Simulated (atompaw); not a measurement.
# americium (Am): one change to a PAW (atompaw) potential, before and after

americium (Am), PAW, made with atompaw 4.2.0.5 (PBE, scalar-relativistic). Core [Xe] 4f14, reference 5d10 5f7 6s2 6p6 6d0 7s2 7p0. Waves: 6s (bound): rc 2.25 bohr; 7s (bound): rc 3.00 bohr; 6p (bound): rc 2.15 bohr; 7p (bound, empty): rc 3.00 bohr; 5d (bound): rc 1.40 bohr; 6d (bound, empty): rc 3.00 bohr; 5f (bound): rc 1.75 bohr; 5f channel at 3.15 Ry: rc 3.00 bohr. Local part: vpsmatchnc scheme with l = 4 at 0 Ry, radius 2.25 bohr. Core correction: smooth core density matched at 2.65 bohr. Augmentation charge: sinc compensation charge, radius 2.90 bohr; PAW radius 3.00 bohr; waves and projectors: custom polynom vanderbiltortho.

Change: local potential bessel scheme, radius 2.25 bohr.

Cutoffs: the cutoffs (Ry, on a coarse ladder) from which the occupation-weighted sum of valence levels, in a spherical-Bessel basis at the reference potential, stays within 10 and 1 mRy of its value at 400 Ry; they do not see the model core or the augmentation charge, which bear on the density cutoff.

Q: What does the change do?

A: The potential gets neither clearly harder nor softer (90 Ry and 160 Ry → 90 Ry and 160 Ry); the bound ghost in s disappears; the range in which the p phases agree widens (upper end 0.1 → at the end of the scan). A state that the projectors do not describe sees the local part alone, so a deeper or shallower local part can create or remove a ghost.

```tsv
quantity	base	changed
cutoff, loose	90 Ry	90 Ry
cutoff, tight	160 Ry	160 Ry
bound ghosts	s	none
s: phases at 3.01 bohr within 0.05 rad from the reference energy up to (Ry; the scan ends near 5)	3.5	3.6
p: phases at 3.01 bohr within 0.05 rad from the reference energy up to (Ry; the scan ends near 5)	0.1	to the end of the scan
d: phases at 3.01 bohr within 0.05 rad from the reference energy up to (Ry; the scan ends near 5)	1.7	1.2
f: phases at 3.01 bohr within 0.05 rad from the reference energy up to (Ry; the scan ends near 5)	to the end of the scan	to the end of the scan
lowest overlap eigenvalue by channel	s 0.49, p 0.58, d 0.90, f 0.61	s 0.51, p 0.58, d 0.92, f 0.72
```

 A true bound ghost makes a file unfit for plane-wave use even where its test errors are small: the radial tests pick states by their node count and pass the ghost by. The cutoffs see the waves, projectors and local potential, not the compensation charge or the core.

Run times: of two timed runs behind this, the shorter needed 28 s of wall time and the longer 29 s, on one thread (processor not recorded).
